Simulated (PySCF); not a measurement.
## Dipole moment and polarisability of (HZn-mu-SMe)2

Compound: (HZn-mu-SMe)2, C2H8S2Zn2 (singlet state).
Cartesian coordinates in Å at the PBE0-D3(BJ)/def2-SVP level; atoms count from 1:
```
atom  x, y, z in Å
Zn1    1.426    0.579   -0.137
H2     2.375    0.870   -1.334
S3     0.919   -1.325    1.185
C4     1.158   -2.802    0.148
Zn5   -1.259   -0.484    0.756
H6    -2.626   -1.092    0.333
S7    -0.356    1.698    0.943
C8    -1.195    2.787   -0.250
H9     0.817   -2.644   -0.883
H10    0.597   -3.637    0.589
H11    2.227   -3.055    0.140
H12   -0.582    3.686   -0.395
H13   -1.352    2.295   -1.218
H14   -2.167    3.080    0.168
```

Level: B3LYP/def2-SVPD (PySCF), static field, nuclei fixed, core orbitals frozen in the response. The polarisability tensor in these axes (au):

```
x   126.35  -9.56  -5.90
y    -9.56 143.30  -6.01
z    -5.90  -6.01  99.47
```

Q: What are the eigenvalues, a third of the trace, and Δα (Δα² = ½Σ(αi − αj)² over the three pairs)?

A: Principal values 96.84, 124.47 and 147.81 au; mean 123.04 au = 18.23 Å³ = 20.29 × 10⁻⁴⁰ C²·m²/J; Δα = 44.19 au (36 % of the mean).

Q: What is the dipole moment, and where does it point?

A: (-0.21, -0.06, -0.67) D, 0.71 D in size, pointing from the negative to the positive side. Measured along this direction, the outermost atoms are S3 at the negative end and H13 at the positive end.

Q: Refractivity n − 1 of an ideal gas of it at 400 K and 1 atm, from the electronic α?

A: N = p/kT = 1.8347 × 10¹⁹ cm⁻³, so n − 1 = 2π × N × 18.23 × 10⁻²⁴ cm³ = 2102 × 10⁻⁶ at long wavelengths.

Q: Sum over states: ᾱ = Σ f/ω², ω in Eh. What share falls to these 15 lowest TDDFT singlets (eV, f)? 4.60, 0.0093; 4.78, 0.0005; 4.94, 0.0000; 5.40, 0.0140; 5.66, 0.0623; 5.80, 0.0127; 5.89, 0.0000; 5.97, 0.0006; 6.09, 0.0003; 6.14, 0.1349; 6.15, 0.0333; 6.27, 0.0017; 6.33, 0.0305; 6.49, 0.0001; 6.51, 0.0036.

A: They add up to 6.40 au, 5.2 % of the 123.04 au; the largest single term is 2.65 au, from the state at 6.14 eV. Terms in order: 0.32, 0.02, 0.00, 0.35, 1.44, 0.28, 0.00, 0.01, 0.01, 2.65, 0.65, 0.03, 0.56, 0.00, 0.06 au. Higher excitations give the rest. The strengths listed sum to 0.304.

Q: Molar refractivity from α?

A: Lorentz–Lorenz: R = (4π/3)N_A α = 2.5225 cm³/(mol·Å³) × 18.23 Å³ = 46.0 cm³/mol, in the limit of long wavelengths.

Q: Rayleigh depolarisation ratio (linearly polarised light, static tensor)?

A: ρ = 3Δα²/(45ᾱ² + 4Δα²) = 5858.3/(681251 + 7811.1) = 0.0085.

Geometry: PBE0-D3(BJ)/def2-SVP; no solvent, vibrations or thermal averaging.

These values come from a run that also computed excited states and ΔSCF ions. Hardware: an Arm Neoverse V2 with one thread (shared host). Cost: 4.4 min wall (grids of density and orbitals included), 1.2 GiB resident at most.
